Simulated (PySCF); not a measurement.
PySCF input for silene (CH₄Si), SMILES C=[SiH2], PBE/def2-TZVPD. Coordinates come from a B3LYP-D3(BJ)/def2-TZVP optimisation.

```python
import numpy as np
from pyscf import gto, scf, dft, lo
from pyscf.data import radii
from pyscf.prop.polarizability import rks as pol

mol = gto.M(
    atom='''
    C     0.00000000    0.00000000   -1.15197677
    Si    0.00000000    0.00000000    0.54890440
    H     0.00000000   -0.91531484   -1.72950662
    H     0.00000000    0.91531484   -1.72950661
    H     0.00000000    1.24051789    1.34310613
    H     0.00000000   -1.24051790    1.34310612
    ''',
    basis='def2-TZVPD',
    charge=0,
    spin=0,
    symmetry=True,
    max_memory=1600,
    verbose=4,
)
mf = dft.RKS(mol, xc='pbe').density_fit(auxbasis='def2-universal-jkfit')
mf.grids.level = 3
mf.conv_tol = 1e-10
mf.max_cycle = 100
mf.kernel()
mf.analyze()

# [left out here: the lines that compute and print the populations, bond orders and multipoles]
```

Log of the run:

```
[...]
converged SCF energy = -329.752079110515
**** SCF Summaries ****
Total Energy =                        -329.752079110515353
Nuclear Repulsion Energy =              51.500845991451158
One-electron Energy =                 -556.930699604719962
Two-electron Energy =                  175.677774502753437
Two-electron Coulomb Energy =          203.240378824789332
DFT Exchange-Correlation Energy =      -27.562604322035909
HOMO-LUMO gap [eV] =                     3.559907822951164
Wave-function symmetry = A1
occupancy for each irrep:     A1   A2   B1   B2
                               7    0    2    3
**** MO energy ****
MO #1 (A1 #1), energy= -65.3985604810512 occ= 2
MO #2 (A1 #2), energy= -9.87499175711536 occ= 2
MO #3 (A1 #3), energy= -5.04986016913158 occ= 2
MO #4 (B1 #1), energy= -3.46269487181108 occ= 2
MO #5 (B2 #1), energy= -3.45876778064432 occ= 2
MO #6 (A1 #4), energy= -3.45657858157607 occ= 2
MO #7 (A1 #5), energy= -0.609111185723933 occ= 2
MO #8 (A1 #6), energy= -0.461558434124317 occ= 2
MO #9 (B2 #2), energy= -0.37826469080167 occ= 2
MO #10 (A1 #7), energy= -0.320839473072027 occ= 2
MO #11 (B2 #3), energy= -0.317484310588672 occ= 2
MO #12 (B1 #2), energy= -0.208845083555664 occ= 2
MO #13 (B1 #3), energy= -0.0780208829679143 occ= 0
MO #14 (A1 #8), energy= -0.00930539974863905 occ= 0
MO #15 (A1 #9), energy= -0.00411189207079668 occ= 0
MO #16 (A1 #10), energy= 0.0161060133112002 occ= 0
MO #17 (B2 #4), energy= 0.0370428939495522 occ= 0
MO #18 (A1 #11), energy= 0.0541165593192261 occ= 0
MO #19 (A2 #1), energy= 0.0581937687744855 occ= 0
MO #20 (B2 #5), energy= 0.0597844185579826 occ= 0
MO #21 (B2 #6), energy= 0.0871648817951298 occ= 0
MO #22 (B1 #4), energy= 0.107090443535228 occ= 0
MO #23 (A1 #12), energy= 0.109877302953585 occ= 0
MO #24 (B1 #5), energy= 0.125306890957488 occ= 0
MO #25 (A1 #13), energy= 0.137347238816337 occ= 0
MO #26 (A1 #14), energy= 0.156073854314696 occ= 0
MO #27 (A1 #15), energy= 0.17533963378993 occ= 0
MO #28 (A2 #2), energy= 0.184391592413472 occ= 0
MO #29 (B2 #7), energy= 0.199307679126173 occ= 0
MO #30 (A1 #16), energy= 0.212275644209541 occ= 0
MO #31 (B1 #6), energy= 0.213106966422759 occ= 0
MO #32 (A2 #3), energy= 0.228701897805246 occ= 0
MO #33 (B2 #8), energy= 0.242995830566206 occ= 0
MO #34 (A1 #17), energy= 0.259296839675442 occ= 0
MO #35 (B1 #7), energy= 0.262279055710346 occ= 0
MO #36 (B2 #9), energy= 0.270634577550077 occ= 0
MO #37 (A1 #18), energy= 0.272175830037418 occ= 0
MO #38 (B2 #10), energy= 0.290456441108784 occ= 0
MO #39 (B1 #8), energy= 0.307510703032221 occ= 0
MO #40 (A2 #4), energy= 0.317033515637543 occ= 0
MO #41 (A1 #19), energy= 0.344736051687534 occ= 0
MO #42 (B2 #11), energy= 0.365260674583307 occ= 0
MO #43 (A1 #20), energy= 0.370769191567262 occ= 0
MO #44 (A1 #21), energy= 0.381193362937309 occ= 0
MO #45 (B1 #9), energy= 0.400979453012368 occ= 0
MO #46 (B2 #12), energy= 0.415651548927629 occ= 0
MO #47 (A1 #22), energy= 0.436630408017116 occ= 0
MO #48 (B1 #10), energy= 0.4379967373756 occ= 0
MO #49 (A2 #5), energy= 0.456626561804683 occ= 0
MO #50 (A1 #23), energy= 0.474214776150696 occ= 0
MO #51 (B2 #13), energy= 0.502929594104779 occ= 0
MO #52 (B2 #14), energy= 0.53961184831464 occ= 0
MO #53 (A1 #24), energy= 0.540608316262183 occ= 0
MO #54 (A1 #25), energy= 0.546977801354123 occ= 0
MO #55 (A1 #26), energy= 0.623863661960648 occ= 0
MO #56 (B2 #15), energy= 0.643004485760928 occ= 0
MO #57 (A1 #27), energy= 0.68711597232095 occ= 0
MO #58 (A1 #28), energy= 0.707257248203165 occ= 0
MO #59 (B2 #16), energy= 0.715166322676071 occ= 0
MO #60 (A2 #6), energy= 0.798552571561043 occ= 0
MO #61 (B1 #11), energy= 0.812791506778304 occ= 0
MO #62 (B2 #17), energy= 0.942237847885004 occ= 0
MO #63 (A1 #29), energy= 0.956179411605483 occ= 0
MO #64 (B1 #12), energy= 0.986136235703502 occ= 0
MO #65 (A1 #30), energy= 1.02237923686096 occ= 0
MO #66 (A2 #7), energy= 1.05545108674213 occ= 0
MO #67 (B1 #13), energy= 1.07554694461652 occ= 0
MO #68 (A2 #8), energy= 1.10100937301508 occ= 0
MO #69 (B2 #18), energy= 1.11608267909557 occ= 0
MO #70 (A1 #31), energy= 1.15809408457603 occ= 0
MO #71 (B1 #14), energy= 1.20217747242967 occ= 0
MO #72 (A1 #32), energy= 1.24029771970425 occ= 0
MO #73 (B2 #19), energy= 1.24132976730733 occ= 0
MO #74 (A1 #33), energy= 1.27252429288999 occ= 0
MO #75 (B2 #20), energy= 1.29841476290262 occ= 0
MO #76 (B1 #15), energy= 1.35399966116275 occ= 0
MO #77 (A1 #34), energy= 1.43496751662076 occ= 0
MO #78 (B2 #21), energy= 1.46789081991672 occ= 0
MO #79 (A1 #35), energy= 1.61332199423825 occ= 0
MO #80 (B1 #16), energy= 1.65219659441027 occ= 0
MO #81 (A1 #36), energy= 1.72923305139515 occ= 0
MO #82 (B2 #22), energy= 1.75075981031536 occ= 0
MO #83 (A1 #37), energy= 1.7794839333073 occ= 0
MO #84 (A2 #9), energy= 1.80668880971252 occ= 0
MO #85 (B1 #17), energy= 1.81666025724778 occ= 0
MO #86 (B1 #18), energy= 1.85549178397534 occ= 0
MO #87 (B2 #23), energy= 1.9130728782844 occ= 0
MO #88 (A2 #10), energy= 2.02989133280156 occ= 0
MO #89 (A1 #38), energy= 2.03184696684392 occ= 0
MO #90 (A1 #39), energy= 2.19058219019916 occ= 0
MO #91 (B2 #24), energy= 2.25242723301137 occ= 0
MO #92 (B2 #25), energy= 2.34900875003451 occ= 0
MO #93 (A1 #40), energy= 2.42918152046951 occ= 0
MO #94 (B2 #26), energy= 2.56655029068033 occ= 0
MO #95 (A1 #41), energy= 2.58199752689222 occ= 0
MO #96 (B2 #27), energy= 2.64348831910346 occ= 0
MO #97 (A1 #42), energy= 2.73909432376422 occ= 0
MO #98 (A1 #43), energy= 2.81081346279062 occ= 0
MO #99 (B2 #28), energy= 2.92390141378804 occ= 0
MO #100 (B1 #19), energy= 2.9302555683523 occ= 0
MO #101 (A2 #11), energy= 3.05799904910519 occ= 0
MO #102 (B1 #20), energy= 3.0794606754356 occ= 0
MO #103 (A2 #12), energy= 3.17395971088888 occ= 0
MO #104 (A1 #44), energy= 3.18613015734208 occ= 0
MO #105 (B1 #21), energy= 3.2528003084567 occ= 0
MO #106 (B2 #29), energy= 3.29898733861078 occ= 0
MO #107 (A1 #45), energy= 3.41951378043324 occ= 0
MO #108 (B2 #30), energy= 3.47855855684818 occ= 0
MO #109 (A1 #46), energy= 3.66594560577503 occ= 0
MO #110 (B2 #31), energy= 4.19707412899825 occ= 0
MO #111 (A1 #47), energy= 4.44143601213734 occ= 0
MO #112 (B1 #22), energy= 5.92463006942662 occ= 0
MO #113 (B2 #32), energy= 6.219643956836 occ= 0
MO #114 (A1 #48), energy= 6.48720365096826 occ= 0
MO #115 (A1 #49), energy= 11.0587118291311 occ= 0
MO #116 (A1 #50), energy= 21.9534975529827 occ= 0
 ** Mulliken pop on meta-lowdin orthogonal AOs  **
 ** Mulliken pop  **
pop of  0 C 1s            1.99985
pop of  0 C 2s            1.10825
pop of  0 C 3s            0.00220
pop of  0 C 4s            0.00149
pop of  0 C 5s            0.00013
pop of  0 C 6s            0.00029
pop of  0 C 2px           1.11374
pop of  0 C 2py           1.14887
pop of  0 C 2pz           1.18863
pop of  0 C 3px           0.00344
pop of  0 C 3py           0.00269
pop of  0 C 3pz           0.00169
pop of  0 C 4px           0.00005
pop of  0 C 4py           0.00020
pop of  0 C 4pz           0.00008
pop of  0 C 3dxy          0.00000
pop of  0 C 3dyz          0.00038
pop of  0 C 3dz^2         0.00275
pop of  0 C 3dxz          0.00050
pop of  0 C 3dx2-y2       0.00156
pop of  0 C 4dxy          0.00000
pop of  0 C 4dyz          0.00134
pop of  0 C 4dz^2         0.00010
pop of  0 C 4dxz          0.00005
pop of  0 C 4dx2-y2       0.00009
pop of  0 C 5dxy          0.00000
pop of  0 C 5dyz          0.00008
pop of  0 C 5dz^2         0.00008
pop of  0 C 5dxz          0.00061
pop of  0 C 5dx2-y2       0.00015
pop of  0 C 4f-3          0.00035
pop of  0 C 4f-2          0.00000
pop of  0 C 4f-1          0.00027
pop of  0 C 4f+0          0.00120
pop of  0 C 4f+1          0.00032
pop of  0 C 4f+2          0.00061
pop of  0 C 4f+3          0.00019
pop of  1 Si 1s           1.99998
pop of  1 Si 2s           1.99954
pop of  1 Si 3s           1.07090
pop of  1 Si 4s           0.00474
pop of  1 Si 5s           0.00038
pop of  1 Si 6s           0.00017
pop of  1 Si 2px          1.99975
pop of  1 Si 2py          1.99977
pop of  1 Si 2pz          1.99978
pop of  1 Si 3px          0.86944
pop of  1 Si 3py          0.82815
pop of  1 Si 3pz          0.76833
pop of  1 Si 4px          0.00013
pop of  1 Si 4py          0.00860
pop of  1 Si 4pz          0.00821
pop of  1 Si 5px          0.00034
pop of  1 Si 5py          0.00046
pop of  1 Si 5pz          0.00172
pop of  1 Si 6px          0.00006
pop of  1 Si 6py          0.00007
pop of  1 Si 6pz          0.00021
pop of  1 Si 3dxy         0.00000
pop of  1 Si 3dyz         0.00691
pop of  1 Si 3dz^2        0.00264
pop of  1 Si 3dxz         0.00636
pop of  1 Si 3dx2-y2      0.00273
pop of  1 Si 4dxy         0.00000
pop of  1 Si 4dyz         0.00364
pop of  1 Si 4dz^2        0.00058
pop of  1 Si 4dxz         0.00000
pop of  1 Si 4dx2-y2      0.00072
pop of  1 Si 5dxy         0.00000
pop of  1 Si 5dyz         0.00066
pop of  1 Si 5dz^2        0.00067
pop of  1 Si 5dxz         0.00061
pop of  1 Si 5dx2-y2      0.00006
pop of  1 Si 4f-3         0.00007
pop of  1 Si 4f-2         0.00000
pop of  1 Si 4f-1         0.00021
pop of  1 Si 4f+0         0.00049
pop of  1 Si 4f+1         0.00005
pop of  1 Si 4f+2         0.00043
pop of  1 Si 4f+3         0.00015
pop of  2 H 1s            0.84311
pop of  2 H 2s            0.00415
pop of  2 H 3s            0.00267
pop of  2 H 2px           0.00139
pop of  2 H 2py           0.00047
pop of  2 H 2pz           0.00032
pop of  2 H 3px           0.00066
pop of  2 H 3py           0.00044
pop of  2 H 3pz           0.00042
pop of  3 H 1s            0.84311
pop of  3 H 2s            0.00415
pop of  3 H 3s            0.00267
pop of  3 H 2px           0.00139
pop of  3 H 2py           0.00047
pop of  3 H 2pz           0.00032
pop of  3 H 3px           0.00066
pop of  3 H 3py           0.00044
pop of  3 H 3pz           0.00042
pop of  4 H 1s            1.05225
pop of  4 H 2s            0.00380
pop of  4 H 3s            0.00036
pop of  4 H 2px           0.00001
pop of  4 H 2py           0.00248
pop of  4 H 2pz           0.00109
pop of  4 H 3px           0.00003
pop of  4 H 3py           0.00048
pop of  4 H 3pz           0.00086
pop of  5 H 1s            1.05225
pop of  5 H 2s            0.00380
pop of  5 H 3s            0.00036
pop of  5 H 2px           0.00001
pop of  5 H 2py           0.00248
pop of  5 H 2pz           0.00109
pop of  5 H 3px           0.00003
pop of  5 H 3py           0.00048
pop of  5 H 3pz           0.00086
 [note: PySCF takes these on meta-Lowdin orbitals]
 ** Mulliken atomic charges  **
charge of    0C =     -0.58224
charge of    1Si =      0.41226
charge of    2H =      0.14635
charge of    3H =      0.14635
charge of    4H =     -0.06136
charge of    5H =     -0.06136
Dipole moment(X, Y, Z, Debye):  0.00000, -0.00000,  0.64208
Mulliken charges [-0.4887  0.071   0.2122  0.2122 -0.0034 -0.0034] spin [0. 0. 0. 0. 0. 0.]
lowdin charges [-0.3365  0.6323 -0.0385 -0.0385 -0.1094 -0.1094] spin [0. 0. 0. 0. 0. 0.]
meta_lowdin charges [-0.5822  0.4123  0.1463  0.1463 -0.0614 -0.0614] spin [0. 0. 0. 0. 0. 0.]
IAO charges [-0.7177  0.5436  0.1776  0.1776 -0.0906 -0.0906] spin [0. 0. 0. 0. 0. 0.]
bond order C1-Si2: Mayer 1.931, Wiberg (Lowdin) 1.964
bond order C1-H3: Mayer 0.928, Wiberg (Lowdin) 1.036
bond order Si2-H3: Mayer 0.077, Wiberg (Lowdin) 0.267
bond order C1-H4: Mayer 0.928, Wiberg (Lowdin) 1.036
bond order Si2-H4: Mayer 0.077, Wiberg (Lowdin) 0.267
bond order H3-H4: Mayer 0.025, Wiberg (Lowdin) 0.149
bond order C1-H5: Mayer 0.040, Wiberg (Lowdin) 0.239
bond order Si2-H5: Mayer 0.936, Wiberg (Lowdin) 0.947
bond order C1-H6: Mayer 0.040, Wiberg (Lowdin) 0.239
bond order Si2-H6: Mayer 0.936, Wiberg (Lowdin) 0.947
bond order H5-H6: Mayer 0.030, Wiberg (Lowdin) 0.136
dipole / D [ 0.     -0.      0.6421] traceless quadrupole (Buckingham) / D A [[-2.4245  0.      0.    ]
 [ 0.      0.9971  0.    ]
 [ 0.      0.      1.4274]]
ESP charges [-0.8116  0.2908  0.2707  0.2707 -0.0103 -0.0103]
Isotropic polarizability 48.25357486
Polarizability anisotropy 19.3073708134
```

Self-consistency was reached.
